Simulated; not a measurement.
All-electron atom: Ni3.5+ in [Ar] 3d(up 3.5, down 3) (fractional occupations, a model configuration). Method: scalar-relativistic Kohn-Sham, BLYP, spin-polarised, spherical densities, finite nucleus; Fermi nuclear charge, rms radius 3.7757 fm; computed with a radial shooting solver on a logarithmic mesh with Libxc functionals.

Unscreened Slater integrals over Kohn-Sham orbitals (hartree). They are taken over the spin-up orbitals.

| integral | value |
|---|---|
| F0(3d,3d) | 1.0631 |
| F2(3d,3d) | 0.49839 |
| F4(3d,3d) | 0.31134 |
| F0(3d,3p) | 1.1163 |
| F2(3d,3p) | 0.53203 |
| G1(3d,3p) | 0.65558 |
| G3(3d,3p) | 0.40021 |
| F0(3d,3s) | 1.1371 |
| G2(3d,3s) | 0.49993 |
| F0(3p,3p) | 1.1837 |
| F2(3p,3p) | 0.59274 |
| F0(3p,3s) | 1.2060 |
| G1(3p,3s) | 0.79907 |
| F0(3s,3s) | 1.2305 |

Derived for the open shells (J is the average intra-shell exchange parameter used in DFT+U). 3d: Racah B = F2/49 - 5 F4/441 = 0.006641 hartree, C = 35 F4/441 = 0.02471 hartree, C/B = 3.72, F4/F2 = 0.625, J = (F2 + F4)/14 = 0.05784 hartree.

The run behind this took 0.13 s of wall time on one thread (processor not recorded).
